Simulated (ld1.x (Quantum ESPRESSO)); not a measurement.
Values are calculated unless marked as measured or tabulated.
Hardness and transferability of assorted potentials

Generated with ld1.x 7.5 (TM, RRKJ, ultrasoft, PAW), atompaw 4.2 or ONCVPSP 4.0.1. The cutoff is in Ry: for ld1.x and atompaw files where the sum of valence levels is converged to 10 mRy in a Bessel basis, for ONCV files where the hardest occupied wave has 1 mHa per electron of residual kinetic energy. The error is the largest all-electron minus pseudo excitation energy over each file’s own test configurations (ionisations up to +4, promotions, holes and added fractions of an electron), all of which were solved. The labels leave out finer settings (local radius, basis sizes, second energies), which also bear on the numbers. Spin-polarised tests are not counted. The rows are a selection from randomly drawn settings: files with unsolved tests, undetermined cutoffs or missed reference levels are left out.

```tsv
element	potential	cutoff (Ry)	largest error (meV)	bound ghosts
Si	ultrasoft, LDA (PZ), scalar-relativistic, rc 1.50/2.35 (sp), local smoothed, core correction yes, reference 3s2 3p2	12	-60	none
Zn	ultrasoft, BLYP, scalar-relativistic, rc 2.15/2.60/1.40 (spd), local smoothed, core correction yes, reference 3d10 4s2 4p0	55	-725	none
Ge	ultrasoft, LDA (PZ), scalar-relativistic, rc 1.95/2.55/2.20 (spd), local smoothed, core correction yes, reference 4s2 4p1.5	8	-31	none
Np	TM, PBE, scalar-relativistic, rc 3.20/2.70/3.25/1.55 (spdf), local s, core correction yes, reference 5f4 6p6 6d1.5 7s1.5 7p0	100	-643	none
```

(1) Fill in the row for He: RRKJ, BP86, scalar-relativistic, rc 0.45/0.50 (sp), local s, core correction no, reference 1s2.

(2) Fill in the row for C: RRKJ, PBE, scalar-relativistic, rc 1.00/1.30/1.20 (spd), local smoothed, core correction yes, reference 2s2 2p0.5.

Results:

(1) cutoff 200 Ry, largest error +0.4 meV, bound ghosts: none.

(2) cutoff 50 Ry, largest error +106 meV, bound ghosts: none.

Time and hardware: 6 timed runs behind this took 0.35 to 2 s of wall time each (median 1.4 s), on one thread (processor not recorded).
